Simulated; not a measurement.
Relaxations of different proposals for one formula. HOSi, drawn as O=[SiH]. Multiplicity 2 throughout.

Atoms are numbered as in this geometry, which each start damages in one way:

```xyz
3

O      1.3332    -0.2508     0.0243
Si    -0.0082     0.4396     0.0007
H     -1.3251    -0.1888    -0.0250
```
Charge 0, spin multiplicity 2.

Level of theory: frozen-core CCSD(T)/def2-TZVP, unrestricted as run.

|  | start | first stationary point | final structure | point group | ΔE (kcal/mol) |
|---|---|---|---|---|---|
| A | bond Si2-H3 stretched by 0.9 A | minimum | same bonds | Cs | 0.0 |
| B | all coordinates scaled by 1.25 | minimum | same bonds | Cs | 0.0 |
| C | positions of O1 and Si2 exchanged | very flat minimum | separated OSi + H (closest contact O···H 3.7 Å) | Cs | 22.4 |
| D | bond O1-Si2 stretched by 0.5 A | minimum | same bonds | Cs | 0.0 |
| E | all coordinates scaled by 0.88 | minimum | same bonds | Cs | 0.0 |

ΔE is the electronic energy of the final structure above the lowest one found. Bonds are judged by distance (1.2 times the sum of covalent radii, 1.32 for bridging hydrogen, 1.5 where pieces are held stiffly; atoms across a flat four-ring of two O, N, S or halogen bridges, and doubly bridged s-block atoms, are not joined). These are local relaxations, not a global search.
C: Which piece holds the spin is not read from the run.
C: Distances between the pieces and their soft modes are only loosely converged.
